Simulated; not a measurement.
Geometry optimisation, DFT PBE, scalar-relativistic, plane waves, PAW.

Input:

```yaml
accuracy: low
crystal:
  lattice:
    - [5.048742, 0.0, 0.0]
    - [2.524371, 4.372339, 0.0]
    - [0.0, 0.0, 15.776426]
  atoms:
    - { symbol: H, position: [0.1666667, 0.1666667, 0.0633857] }
    - { symbol: H, position: [0.6666667, 0.1666667, 0.0633857] }
    - { symbol: H, position: [0.1666667, 0.6666667, 0.0633857] }
    - { symbol: H, position: [0.6666667, 0.6666667, 0.0633857] }
    - { symbol: C, position: [0.1666667, 0.1666667, 0.13311] }
    - { symbol: C, position: [0.6666667, 0.1666667, 0.13311] }
    - { symbol: C, position: [0.1666667, 0.6666667, 0.13311] }
    - { symbol: C, position: [0.6666667, 0.6666667, 0.13311] }
    - { symbol: C, position: [-0.1666667, 0.3333333, 0.1657717] }
    - { symbol: C, position: [0.3333333, 0.3333333, 0.1657717] }
    - { symbol: C, position: [-0.1666667, 0.8333333, 0.1657717] }
    - { symbol: C, position: [0.3333333, 0.8333333, 0.1657717] }
    - { symbol: C, position: [-0.1666667, 0.3333333, 0.2637569] }
    - { symbol: C, position: [0.3333333, 0.3333333, 0.2637569] }
    - { symbol: C, position: [-0.1666667, 0.8333333, 0.2637569] }
    - { symbol: C, position: [0.3333333, 0.8333333, 0.2637569] }
    - { symbol: C, position: [0.0, 0.0, 0.2964186] }
    - { symbol: C, position: [0.5, 0.0, 0.2964186] }
    - { symbol: C, position: [0.0, 0.5, 0.2964186] }
    - { symbol: C, position: [0.5, 0.5, 0.2964186] }
    - { symbol: H, position: [0.0, 0.5, 0.3661429] }
    - { symbol: H, position: [0.5, 0.5, 0.3661429] }
    - { symbol: C, position: [0.0192532, -0.0357643, 0.4339656] }
    - { symbol: F, position: [-0.0245881, -0.2593413, 0.4058927] }
    - { symbol: F, position: [0.2864493, -0.0795979, 0.4058927] }
    - { symbol: F, position: [-0.2041481, 0.2314094, 0.4058927] }
    - { symbol: F, position: [0.0192532, -0.0357643, 0.5182686] }
basis:
  ecutwfc: 420.0
kpoints:
  mp_grid: { grid: [2, 2, 1] }
hamiltonian:
  xc: pbe
  pseudopotentials: { kind: paw, paw: { folder: soft_1 } }
scf:
  occupations: { method: fermi_dirac, width: 0.02 }
  lower_state_search: "off"
relax:
  f_tol: 0.08
  max_steps: 25
  adjacent_minimum: "off"
  constraints: [{ sites: [0, 1, 2, 3, 4, 5, 6, 7, 8, 9, 10, 11] }]
```

Command:

```bash
$ dft run input.yaml --threads 1 --pin off --max-ram 3072MiB --backend cpu --events-out ev --progress --plain --runs-dir out
```

Task: Where does it end, and by what steps?

Result: The forces met the threshold. The force dipped under the threshold on the way, but the program's further checks kept it going. Limits of this set-up: coarse k mesh, thin slab, slab without dipole correction, no dispersion correction for a molecule that may bind weakly, low accuracy level. After 15 steps the energy has fallen by 7.082 eV; F24 moved furthest, 2.54 Å. The start is strongly strained (largest force component 9 eV/Å).

| step | energy less start (eV) | largest force component (eV/Å) | accepted |
| --- | --- | --- | --- |
| 0 | 0.0000 | 8.533 | yes |
| 1 | -3.7099 | 3.183 | yes |
| 2 | -5.1971 | 1.287 | yes |
| 3 | -5.9092 | 0.757 | yes |
| 4 | -6.3747 | 0.554 | yes |
| 5 | -6.6624 | 0.416 | yes |
| 6 | -6.8414 | 0.319 | yes |
| 7 | -6.9506 | 0.179 | yes |
| 8 | -7.0143 | 0.101 | yes |
| 9 | -7.0455 | 0.238 | yes |
| 10 | -7.0657 | 0.112 | yes |
| 11 | -7.0699 | 0.316 | yes |
| 12 | -7.0769 | 0.101 | yes |
| 13 | -7.0805 | 0.023 | yes |
| 14 | -7.0813 | 0.021 | yes |
| 15 | -7.0816 | 0.008 | yes |

```xyz
27
Lattice="5.0487 0.0000 0.0000 2.5244 4.3723 0.0000 0.0000 0.0000 15.7764" Properties=species:S:1:pos:R:3
H 1.262 0.729 1.000
H 3.787 0.729 1.000
H 2.524 2.915 1.000
H 5.049 2.915 1.000
C 1.262 0.729 2.100
C 3.787 0.729 2.100
C 2.524 2.915 2.100
C 5.049 2.915 2.100
C 0.000 1.457 2.615
C 2.524 1.457 2.615
C 1.262 3.644 2.615
C 3.787 3.644 2.615
C 0.000 1.435 4.194
C 2.524 1.435 4.194
C 1.262 3.633 4.217
C 3.786 3.644 4.277
C -0.005 -0.013 4.548
C 2.528 -0.014 4.544
C 1.262 2.162 4.688
C 3.787 2.157 4.702
H 1.262 2.162 5.788
H 3.787 2.119 5.802
C 0.257 -0.079 9.129
F -0.464 -1.186 8.920
F 1.321 -0.078 8.324
F -0.497 0.998 8.881
F 0.663 -0.050 10.406
```

The run took 2.1 min on 1 thread of Arm Neoverse V1 (shared host), peak memory 0.53 GiB.
